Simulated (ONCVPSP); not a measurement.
**PBE ONCV dataset for dysprosium (Dy), scalar-relativistic all-electron reference.**

Input for ONCVPSP 4.0.1:

```
# ATOM AND REFERENCE CONFIGURATION
# atsym  z   nc   nv     iexc    psfile
  Dy 66.00    9    5        4      upf
#
#   n    l    f
    1    0    2.00
    2    0    2.00
    2    1    6.00
    3    0    2.00
    3    1    6.00
    3    2   10.00
    4    0    2.00
    4    1    6.00
    4    2   10.00
    4    3   10.00
    5    0    2.00
    5    1    6.00
    5    2    1.00
    6    0    1.00
#
# PSEUDOPOTENTIAL AND OPTIMIZATION
# lmax
    3
#
#   l,   rc,      ep,       ncon, nbas, qcut
    0    1.75    0.00    4    8    6.00
    1    1.40    0.00    4    7    6.90
    2    2.45    0.00    3    6    4.00
    3    0.65    0.00    4    8   19.60
#
# LOCAL POTENTIAL
# lloc, lpopt,  rc(5),   dvloc0
    4    5    0.50    4.00
#
# VANDERBILT-KLEINMAN-BYLANDER PROJECTORs
# l, nproj, debl
    0    2    3.90
    1    1    3.30
    2    1    3.20
    3    3    2.10
#
# MODEL CORE CHARGE
# icmod, fcfact, rcfact
    3    3.00    1.00
#
# LOG DERIVATIVE ANALYSIS
# epsh1, epsh2, depsh
   -3.00    5.00    0.02
#
# OUTPUT GRID
# rlmax, drl
    6.00    0.01
#
# TEST CONFIGURATIONS
# ncnf
    4
# nvcnf
#   n    l    f
    5
    4    3   10.00
    5    0    2.00
    5    1    6.00
    5    2    0.00
    6    0    2.00
#
    5
    4    3   10.00
    5    0    2.00
    5    1    6.00
    5    2    0.00
    6    0    1.00
#
    5
    4    3   10.00
    5    0    2.00
    5    1    6.00
    5    2    0.00
    6    0    0.00
#
    5
    4    3    9.00
    5    0    2.00
    5    1    6.00
    5    2    1.00
    6    0    1.00
#
```

Command:

```bash
oncvpsp.x < Dy.dat > Dy.out
```

Resulting log (shortened: citation, most of the input echo, consistency checks and plot data are left out):

```
ONCVPSP  (Optimized Norm-Conservinng Vanderbilt PSeudopotential)
scalar-relativistic version 4.0.1

sratom123: lschfb convergence ERROR n,l,iter=   4   3   4
```

The run stopped because the all-electron bound-state solver failed for one shell.

The run took about 0.05 s on one core of a shared server CPU.
